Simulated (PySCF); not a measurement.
Species: C₇H₆BrN.
Cartesian coordinates in Å at the PBE0-D3(BJ)/def2-SVP level; atoms count from 1:
```xyz
15
C7H6BrN angstrom
C      2.8668   -0.2665    0.0435
N      1.9619    0.2729    0.7457
C      0.6183    0.1644    0.3745
C      0.0512   -1.0328   -0.0866
C     -1.2981   -1.0948   -0.4218
C     -2.0881    0.0473   -0.3060
Br    -3.9164   -0.0302   -0.7639
C     -1.5441    1.2446    0.1621
C     -0.2019    1.2924    0.5170
H      2.6712   -0.7963   -0.9090
H      3.9119   -0.2028    0.3763
H      0.6665   -1.9330   -0.1525
H     -1.7386   -2.0315   -0.7676
H     -2.1748    2.1298    0.2592
H      0.2399    2.2127    0.9034
```

All values: B3LYP/def2-SVPD (PySCF, non-relativistic), on one gas-phase PBE0-D3(BJ)/def2-SVP geometry that isn't relaxed in the solvent. The solvent is an IEF-PCM continuum (Bondi radii, 1.10 Å for H, scaled by 1.2), and excitations are vertical TDDFT with non-equilibrium linear response and a frozen core. The model holds no explicit solvent molecules, cavitation or dispersion. Spin–orbit coupling is left out although an atom past zinc is present.

| run | E − E(gas) (kcal/mol) | HOMO (eV) | HOMO–LUMO gap (eV) | dipole (D) | lowest singlet (eV) | static polarisability (au) |
| --- | --- | --- | --- | --- | --- | --- |
| gas | 0.00 | -6.52 | 4.79 | 2.12 | 4.06 | 118.1 |
| P | -3.41 | -6.50 | 4.88 | 2.74 | 4.11 | 151.0 |
| Q | -4.88 | -6.52 | 4.92 | 3.01 | 4.15 | 167.2 |

The runs were made in chloroform and dimethylsulfoxide. Which run belongs to which solvent?

P = chloroform, Q = dimethylsulfoxide. The dielectric constants are 4.711 (chloroform), 46.83 (dimethylsulfoxide), and the energy falls further as ε rises. The optical constants n² used for the excitations are 2.09, 2.19 in the same order. In this model the ground state sees the solvent through ε alone.

How constant is the ratio of the lowering to (ε − 1)/(2ε + 1)?

```csv
solvent,(ε − 1)/(2ε + 1),E − E(gas) (kcal/mol),ratio (kcal/mol),polarisation term (kcal/mol)
chloroform,0.356,-3.41,-9.6,-3.87
dimethylsulfoxide,0.484,-4.88,-10.1,-5.89
```

The ratio changes by +5.4 % in size from chloroform to dimethylsulfoxide. The polarisation term is half the interaction of the solute with the induced surface charges.

Run times: 3 timed runs behind this (TDDFT B3LYP/def2-SVPD; inputs of 15 atoms) needed 36 to 46 s of wall time each, on one thread of Intel Xeon 6975P-C. The hosts were shared with other jobs, which can slow a run.
